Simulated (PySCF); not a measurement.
**What settings do to a single point of Tl(CCH)3**

The sound run of Tl(CCH)3 (singlet) uses PySCF 2.14.0, RKS r2SCAN, Tl def2-SVP with ECP60, C def2-SVP, H def2-SVP; non-relativistic Hamiltonian with scalar-relativistic core potentials where named; density fitting; no spin-orbit coupling, grid (50, 194), threshold 1e-8 Eh and 55 cycles, at the relaxed geometry:

```xyz
10

Tl    0.7465    0.0000    0.0000
C    -0.3139    0.0000    1.8401
C    -0.9199    0.0000    2.9012
H    -1.4498    0.0000    3.8382
C    -0.3139    0.0000   -1.8401
C    -0.9199    0.0000   -2.9012
H    -1.4498    0.0000   -3.8382
C     2.8698    0.0000    0.0000
C     4.0918    0.0000    0.0000
H     5.1682    0.0000    0.0000
```

There Tl1 has a Mulliken charge of 0.42 e and the dipole about the centre of mass is 0.02 D. Each run below changes one thing and starts from free metal ions and neutral atoms unless it says otherwise; with 55 cycles, smearing, a level shift and second-order steps follow where DIIS fails, and their cycles count. Energy shifts count from the sound run.

| change | outcome | cycles | energy shift (eV) | largest force component (eV/Å) | charge on Tl1 (e) | dipole about the centre of mass (D) |
| --- | --- | --- | --- | --- | --- | --- |
| threshold 0.001 | converged | 5 | 0.0068 | 0.12 | 0.44 | 0.01 |
| grid (30, 86) | converged | 10 | 0.0099 | 0.29 | 0.42 | 0.01 |
| all coordinates × 0.94 | converged | 10 | 1.64 | 6.56 | 0.15 | 0.02 |
| start from a density of up to 30 smeared cycles (not counted) | converged | 8 | 0.0000 | 0.02 | 0.42 | 0.02 |

(1) How does the run with this change end: charge changed by +4, spin kept, limit 95 cycles?

Forces carry noise of the integration grid, about 0.01 to 0.03 eV/Å.

No frequency check is given that shows the relaxed geometry to be a minimum.

## Answers

(1) outcome not converged, cycles 95.

Time and hardware: 7 timed runs behind this (inputs of 10 atoms; 1 unconverged or failed) lasted 5.7 s to 2.4 min of wall time each (median 8.9 s), on 2 threads of Arm Neoverse V1. The hosts were shared with other jobs, which can slow a run.
